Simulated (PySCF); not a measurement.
Ranking problems on computed properties.

All species are isolated and taken at one optimised geometry, non-relativistic unless stated. Electronic properties by PySCF.

The conformers computed, where there is a choice (atom-mapped SMILES and torsion angles):
- `[CH3:1][C:2]([CH3:3])([C:4](=[O:5])[F:6])[C:7](=[O:8])[F:9]`: C1–C2–C4–O5 8°, C1–C2–C7–O8 -113°
- `[O:1]=[CH:2][CH2:3][C@@H:4]([F:5])[CH2:6][OH:7]`: O1–C2–C3–C4 0°, C2–C3–C4–F5 160°, C3–C4–C6–O7 -56°, H–O7–C6–C4 -61°
- `[CH3:1][C:2]#[C:3][C:4](=[O:5])[O:6][CH3:7]`: C3–C4–O6–C7 180°
- `[CH3:1][S:2][SiH2:3][SiH2:4][SiH2:5][C:6]#[N:7]`: C1–S2–Si3–Si4 -172°, S2–Si3–Si4–Si5 60°, Si3–Si4–Si5–C6 51°
- `[CH2:1]=[CH:2][C:3](=[CH2:4])[C:5](=[O:6])[OH:7]`: C1–C2–C3–C4 180°, C2–C3–C5–O6 0°, H–O7–C5–C3 180°
- `[OH:1][CH2:2][c:3]1[cH:4][cH:5][cH:6][o:7]1`: O1–C2–C3–C4 -114°, H–O1–C2–C3 -55°
- `[CH2:1]=[CH:2][C:3](=[CH2:4])[O:5][CH:6]=[O:7]`: C1–C2–C3–C4 180°, C2–C3–O5–C6 -148°, C3–O5–C6–O7 1°
- `[CH2:1]=[CH:2][C:3](=[O:4])[Cl:5]`: C1–C2–C3–O4 0°
- `[SiH3:1][C:2](=[C:3]=[S:4])[N:5]([SiH3:6])[SiH3:7]`: Si1–C2–N5–Si6 162°
- `[OH:1][SiH:2]([OH:3])[O:4][SiH3:5]`: O1–Si2–O4–Si5 -154°, H–O1–Si2–O3 -167°, H–O3–Si2–O1 -26°

Question: Rank by static isotropic polarisability, highest first (wB97X-D/def2-SVPD at GFN2-xTB geometries).
A. `[SiH2](C#N)[SiH2][SiH2]SC`
B. `CC#CC(=O)OC`
C. `O=CC[C@@H](F)CO`
D. `CC(C)(C(=O)F)C(=O)F`

Answer: A (132.7 au), B (69.1 au), D (64.4 au), C (56.2 au).

Give the two extremes of that set as polarisability volumes in Å³.

`O=CC[C@@H](F)CO`: 8.33 Å³; `CS[SiH2][SiH2][SiH2]C#N`: 19.66 Å³.

Question: Rank by dipole moment, lowest first (wB97X-D/def2-SVPD at GFN2-xTB geometries).
A. `O=CC[C@@H](F)CO`
B. `CC(C)(C(=O)F)C(=O)F`
C. `CC#CC(=O)OC`
D. `C=CC(=C)C(=O)O`

Answer: A (1.69 D), D (1.91 D), C (2.47 D), B (3.06 D).

Question: Rank by electronic spatial extent ⟨r²⟩ about the centre of nuclear charge, lowest first (wB97X-D/def2-SVPD at GFN2-xTB geometries).
A. `O=CC[C@@H](F)CO`
B. `C=CC(=C)C(=O)O`
C. `CS[SiH2][SiH2][SiH2]C#N`
D. `CC#CC(=O)OC`
E. `OCC1=CC=CO1`

Answer: E (727 bohr²), B (746 bohr²), A (811 bohr²), D (1058 bohr²), C (2167 bohr²).

By how much do the two ends of that ranking differ?

By 1440 bohr², between `CS[SiH2][SiH2][SiH2]C#N` and `OCc1ccco1`.

Question: Rank by HOMO–LUMO gap, highest first (wB97X-D/def2-SVPD at GFN2-xTB geometries).
A. `OCC1=CC=CO1`
B. `O=CC[C@@H](F)CO`
C. `CS[SiH2][SiH2][SiH2]C#N`
D. `C=CC(=C)OC=O`
E. `CC#CC(=O)OC`
F. `O=C(C(=C)C=C)O`
G. `CC(C)(C(=O)F)C(=O)F`

Answer: G (11.69 eV), B (10.68 eV), E (10.51 eV), A (10.21 eV), D (9.41 eV), C (9.29 eV), F (8.92 eV).

Question: Rank by smallest rotational constant, lowest first (GFN2-xTB).
A. `[SiH3]C(=C=S)N([SiH3])[SiH3]`
B. `OCC1=CC=CO1`
C. `C=CC(=O)Cl`
D. `O[SiH](O)O[SiH3]`
E. `C(OC)(=O)C#CC`

Answer: A (0.587 GHz), E (1.088 GHz), D (1.487 GHz), B (1.665 GHz), C (2.091 GHz).

By how much do the two ends of that ranking differ?

By 1.504 GHz, between `C=CC(=O)Cl` and `[SiH3]C(=C=S)N([SiH3])[SiH3]`.

Question: Rank by lowest triplet excitation (Tamm–Dancoff), lowest first (TDA wB97X-D/def2-SVPD at GFN2-xTB geometries).
A. `CC(C)(C(=O)F)C(=O)F`
B. `CS[SiH2][SiH2][SiH2]C#N`
C. `CC#CC(=O)OC`
D. `OCC1=CC=CO1`

Answer: D (4.03 eV), C (4.64 eV), B (5.07 eV), A (5.37 eV).

Timing: 10 timed runs behind this (inputs of 8 to 16 atoms) took 10 to 72 s of wall time each (median 32 s), on one thread of various Arm Neoverse and Intel Xeon processors (where recorded). Some hosts were shared with other jobs.
